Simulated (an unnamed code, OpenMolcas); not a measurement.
**The same job for the unnamed code**

This OpenMolcas 26.06 job computes CH6FNSi (SMILES CN[SiH2]F):

mol.inp:
```
* CH6FNSi Kohn-Sham DFT
>>> EXPORT MOLCAS_PRINT=2

&GATEWAY
  BASLIB=$CurrDir
  BASISSET
  C.cc-pVDZ....
  C1 -0.849800 0.857200 -0.709100 angstrom
  End of Basis
  BASISSET
  N.cc-pVDZ....
  N2 -0.509200 -0.078400 0.343000 angstrom
  End of Basis
  BASISSET
  Si.cc-pVDZ....
  Si3 1.025800 -0.740400 0.610900 angstrom
  End of Basis
  BASISSET
  F.cc-pVDZ....
  F4 1.444900 -1.904300 -0.413400 angstrom
  End of Basis
  BASISSET
  H.cc-pVDZ....
  H5 -1.310500 0.373600 -1.577700 angstrom
  H6 -1.532000 1.630300 -0.344200 angstrom
  H7 0.055800 1.360600 -1.055300 angstrom
  H8 -1.307300 -0.518400 0.772500 angstrom
  H9 1.028500 -1.356200 1.956800 angstrom
  H10 2.036700 0.324700 0.419600 angstrom
  End of Basis

&SEWARD
  GRIDINPUT
  Grid=UltraFine
  End of Grid

&SCF
  KSDFT=revPBE
  THRESHOLDS=1e-10 1e-07 1e-07 1e-05
  PRORBITALS=1 2

&ALASKA
```

```bash
$ export MOLCAS_MEM=1860
$ pymolcas mol.inp > mol.log
```

(Basis files named in the input come from the Basis Set Exchange and aren't shown.)

Geometry: relaxed at PBE0-D4/def2-TZVP. This is one conformer, not always the lowest.

The shape isn't stationary at this level (largest force 2.5 eV/Å).

It gives a total energy of -485.737677 Eh.

Question: Translate the job to the unnamed code as an input file of the program's own, asking for the energy.

Answer: This input was run:

run.yaml:
```yaml
crystal:
  periodic: [false, false, false]
  atoms:
    - {symbol: C, position_ang: [-0.849800, 0.857200, -0.709100]}
    - {symbol: N, position_ang: [-0.509200, -0.078400, 0.343000]}
    - {symbol: Si, position_ang: [1.025800, -0.740400, 0.610900]}
    - {symbol: F, position_ang: [1.444900, -1.904300, -0.413400]}
    - {symbol: H, position_ang: [-1.310500, 0.373600, -1.577700]}
    - {symbol: H, position_ang: [-1.532000, 1.630300, -0.344200]}
    - {symbol: H, position_ang: [0.055800, 1.360600, -1.055300]}
    - {symbol: H, position_ang: [-1.307300, -0.518400, 0.772500]}
    - {symbol: H, position_ang: [1.028500, -1.356200, 1.956800]}
    - {symbol: H, position_ang: [2.036700, 0.324700, 0.419600]}
basis:
  gaussian:
    orbitals: cc-pVDZ
hamiltonian:
  xc: {name: revPBE}
accuracy: high
output: {orbitals: {seedname: orbitals}}
```

```bash
$ dft run run.yaml --threads 1 --pin off --max-ram 3480MiB --events-out events.jsonl --progress --plain --runs-dir runs
```

Its energy is -485.737678 Eh, the same as the first but for the last digit, at most.

Wall times with 10 atoms in the input: unnamed code, 7.8 s on one thread of Arm Neoverse V2. The hosts were shared, so the times are rough. The unnamed code was a development build.
